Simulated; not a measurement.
`CC[SiH2][AlH2]` and `CB[SiH2]CC` differ in one atom or group.

PBE0-D4/def2-TZVP geometries, multiplicity 1. Each molecule was computed in one conformer, which needn't be the lowest.

```tsv
property	`CC[SiH2][AlH2]`
size of the dipole moment (PBE/def2-TZVPP) / D	1.00
LUMO energy (PBE/def2-TZVPP) / eV	-2.72
LUMO energy (B3LYP/def2-TZVPP) / eV	-2.15
HOMO energy (PBE0/def2-TZVPP) / eV	-7.24
HOMO energy (B3LYP/def2-TZVPP) / eV	-7.06
HOMO–LUMO gap (ωB97M-V/def2-TZVPP) / eV	8.90
```

Task: What does the change do to each property? (Best estimate.)

Result: The calculation gave: 
| property | `CB[SiH2]CC` | shift |
| --- | --- | --- |
| size of the dipole moment (PBE/def2-TZVPP) / D | 1.35 | 0.35 |
| LUMO energy (PBE/def2-TZVPP) / eV | -2.66 | 0.06 |
| LUMO energy (B3LYP/def2-TZVPP) / eV | -1.88 | 0.27 |
| HOMO energy (PBE0/def2-TZVPP) / eV | -7.54 | -0.30 |
| HOMO energy (B3LYP/def2-TZVPP) / eV | -7.37 | -0.31 |
| HOMO–LUMO gap (ωB97M-V/def2-TZVPP) / eV | 9.97 | 1.07 |

With PBE0 the HOMO falls by 0.30 eV and the LUMO rises by 0.27 eV, so the gap widens by about 0.57 eV. PBE moves the HOMO by -0.16 eV and ωB97M-V by -0.48 eV. Dipoles are sizes alone; their direction can turn.

B3LYP here is the variant with VWN-RPA as its local correlation; programs differ in this.

Positive LUMOs are unbound, so they and the gaps depend on the basis.

Wall times of runs on species here (13 to 16 atoms): PBE0-D4/def2-TZVPP single point (2 runs), 3.2 to 3.4 s each; wB97M-V/def2-TZVPP single point (2 runs), 12 to 13 s each; PBE0-D4/def2-TZVP relaxation (2 runs), 28 to 33 s each. They ran on 4 threads of Arm Neoverse V1 or Intel Xeon Platinum 8375C. The hosts were shared with other jobs. The program was a development build.
